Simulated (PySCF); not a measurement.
trans-Ti(py)2F4: computed shieldings and shifts

trans-Ti(py)2F4, C10H10F4N2Ti.

Geometry:
| atom | x (Å) | y (Å) | z (Å) |
| --- | --- | --- | --- |
| Ti1 | -0.015 | -0.013 | 0.000 |
| N2 | -0.010 | -0.024 | 2.232 |
| C3 | 0.544 | 0.988 | 2.911 |
| C4 | 0.565 | 1.019 | 4.300 |
| C5 | -0.008 | -0.036 | 5.004 |
| C6 | -0.581 | -1.086 | 4.292 |
| C7 | -0.563 | -1.042 | 2.903 |
| H8 | 0.974 | 1.780 | 2.295 |
| H9 | 1.026 | 1.864 | 4.814 |
| H10 | -0.007 | -0.041 | 6.097 |
| H11 | -1.041 | -1.935 | 4.799 |
| H12 | -0.994 | -1.829 | 2.280 |
| N13 | -0.008 | 0.009 | -2.231 |
| C14 | -1.023 | 0.565 | -2.903 |
| C15 | -1.053 | 0.605 | -4.292 |
| C16 | 0.009 | 0.052 | -5.003 |
| C17 | 1.062 | -0.524 | -4.296 |
| C18 | 1.016 | -0.526 | -2.907 |
| H19 | -1.819 | 0.981 | -2.282 |
| H20 | -1.901 | 1.066 | -4.801 |
| H21 | 0.016 | 0.069 | -6.095 |
| H22 | 1.916 | -0.969 | -4.809 |
| H23 | 1.805 | -0.961 | -2.290 |
| F24 | 1.538 | -0.881 | -0.262 |
| F25 | -1.570 | 0.853 | -0.255 |
| F26 | 0.852 | 1.540 | 0.265 |
| F27 | -0.882 | -1.568 | 0.254 |

GIAO calculations in PySCF 2.14.0 with density-fitted response routines on the PBE0-D3(BJ)/def2-SVP structure: isolated species, non-relativistic, equivalent atoms averaged; basis pcSseg-1 (pcSseg-2 on Ti).

Question: Give the isotropic shieldings (ppm) with B3LYP, PBE, PBE0.

Answer: 
| atoms | environment | B3LYP | PBE | PBE0 |
| --- | --- | --- | --- | --- |
| Ti1 | Ti bonded to 4 F, 2 N | 54 | -78 | 106 |
| F24/F25/F26/F27 | fluorine bonded to Ti | -69.9 | -95.0 | -55.7 |
| N2/N13 | nitrogen bonded to 2 C, Ti | -53.0 | -46.5 | -44.0 |
| C3/C7/C14/C18 | carbon bonded to C, N, H | 20.7 | 25.4 | 26.3 |
| C5/C16 | carbon bonded to 2 C, H | 33.0 | 38.2 | 38.4 |
| C4/C6/C15/C17 | carbon bonded to 2 C, H | 49.7 | 52.0 | 55.3 |
| H8/H12/H19/H23 | hydrogen on a carbon bonded to C, N | 21.61 | 21.46 | 21.40 |
| H10/H21 | hydrogen on a carbon bonded to 2 C | 23.55 | 23.41 | 23.28 |
| H9/H11/H20/H22 | hydrogen on a carbon bonded to 2 C | 23.99 | 23.78 | 23.73 |
| HOMO–LUMO gap (eV) | – | 5.82 | 4.41 | 6.27 |

Question: And the chemical shifts, against references computed in the same way?

Answer: 
```tsv
atoms	nucleus, reference	B3LYP	PBE	PBE0
Ti1	$^{49}$Ti, TiCl4	-1055	-910	-1046
F24/F25/F26/F27	$^{19}$F, CFCl3	241.8	239.7	232.9
N2/N13	$^{15}$N, NH3	316.5	311.5	309.7
C3/C7/C14/C18	$^{13}$C, TMS	158.5	154.6	158.1
C5/C16	$^{13}$C, TMS	146.2	141.8	146.0
C4/C6/C15/C17	$^{13}$C, TMS	129.6	128.0	129.1
H8/H12/H19/H23	$^{1}$H, TMS	9.77	9.74	9.87
H10/H21	$^{1}$H, TMS	7.83	7.78	7.98
H9/H11/H20/H22	$^{1}$H, TMS	7.39	7.42	7.53
```

Question: Which part of the shielding of Ti1 depends on the functional?

Answer: Diamagnetic: B3LYP 1611, PBE 1613, PBE0 1611 ppm; paramagnetic: B3LYP -1558, PBE -1691, PBE0 -1505 ppm. The diamagnetic part, set mainly by inner electrons, hardly moves; the paramagnetic part goes with low-lying magnetically allowed excitations and carries the spread.

Unscaled 19F shifts against computed CFCl3 carry errors that often reach 10 to 50 ppm. Experimental scales use liquid or dissolved standards, which lie at an offset from isolated NH3 (liquid NH3: subtract about 20 ppm). Unscaled 15N shifts of sp2 nitrogen come out 20 to 40 ppm too high even then.

Wall-clock times with 27 atoms in the input: B3LYP/pcSseg-1 Ti:pcSseg-2 NMR shielding, 2 min; PBE/pcSseg-1 Ti:pcSseg-2 NMR shielding, 2.1 min; PBE0/pcSseg-1 Ti:pcSseg-2 NMR shielding, 3.2 min. They ran on 2 threads of Intel Xeon Platinum 8488C. Each time covers all that its run computed. The hosts were shared with other jobs, which can slow a run.
